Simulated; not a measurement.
Results at the PBE0-D4/def2-TZVP geometry: LUMO energy (B3LYP/def2-TZVPP) -2.08 eV; size of the dipole moment (ωB97M-V/def2-TZVPP) 1.29 D; size of the dipole moment (B3LYP/def2-TZVPP) 1.20 D.

(1) Which molecule gave them?
A. `[SiH3]C1N=[C]1[ZnH]`
B. `C[BH][Ga]([NH2])[OH]`
C. `OC(=S)O[SiH3]`
D. `[SiH3][GeH]1[CH2][AlH]1`

Results:

(1) D. The others give `[SiH3]C1N=[C]1[ZnH]`: -2.00, 2.54, 2.43; `OC(=S)O[SiH3]`: -1.24, 0.59, 0.54; `C[BH][Ga]([NH2])[OH]`: -2.03, 1.94, 1.95.

B3LYP here is the variant with VWN-RPA as its local correlation; programs differ in this.

Wall time of a run on species here: PBE0-D4/def2-TZVP vibrational analysis, 43 s. It ran on one NVIDIA H100 GPU, with 2 threads of AMD EPYC 7R13. Shared host and GPU; development build.
